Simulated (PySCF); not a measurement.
Compound: (Me)3Zr-O-SiH3, C3H12OSiZr (singlet state).
Cartesian coordinates in Å at the PBE0-D3(BJ)/def2-SVP level; atoms count from 1:
```xyz
18
C3H12OSiZr angstrom
Zr     0.0600    0.1823   -0.3305
C      0.9738   -1.2276   -1.7831
C     -1.8438    0.9309   -1.1966
C      1.4353    1.9071   -0.0907
O     -0.2480   -0.7003    1.3674
Si    -0.5299   -1.4620    2.8163
H      2.0547   -1.3659   -1.5959
H      0.8674   -0.8286   -2.8100
H      0.5065   -2.2285   -1.7689
H     -2.1527    1.8873   -0.7349
H     -2.6840    0.2231   -1.0815
H     -1.7148    1.1163   -2.2800
H      1.1773    2.6896   -0.8301
H      1.4102    2.3758    0.9087
H      2.4802    1.6017   -0.2879
H      0.7616   -1.9196    3.4086
H     -1.1950   -0.5189    3.7641
H     -1.4152   -2.6456    2.6029
```

The closed-shell ground state was solved at several levels (PySCF, density fitting, gas phase). Atoms past krypton carry effective core potentials; spin–orbit coupling is left out.

```tsv
level	basis functions	total energy (Eh)	HOMO (eV)	LUMO (eV)	gap (eV)	dipole (D)
wB97X-D/def2-SVPD	237	-533.1156	-9.35	0.93	10.28	0.06
PBE0/pcSseg-1 (def2-TZVP on Zr)	192	-533.0008	-7.46	-0.86	6.60	0.13
```

**Question.** Estimate the row for wB97X-D/pcSseg-1 (def2-TZVP on Zr), a basis of 192 functions; the other rows only guide the guess.

**Answer.** Total energy -533.3229 Eh, HOMO -9.37 eV, LUMO 0.90 eV, gap 10.27 eV, dipole 0.20 D.

**Question.** How far do the dipole and the HOMO energy spread over the levels?

**Answer.** The dipole runs from 0.06 to 0.20 D (mean 0.13 D) and the HOMO from -9.37 to -7.46 eV.

The pairwise dispersion term of wB97X-D wasn't added to the energies; at a given geometry it leaves orbitals and properties as they are.

Wall-clock times with 18 atoms in the input: PBE0/pcSseg-1 Zr:def2-TZVP NMR shielding, 35 s; wB97X-D/pcSseg-1 Zr:def2-TZVP NMR shielding, 41 s; TDDFT wB97X-D/def2-SVPD, 76 s. They ran on one thread of Arm Neoverse V2. This isn't a like-for-like benchmark. The hosts were shared with other jobs, which can slow a run.
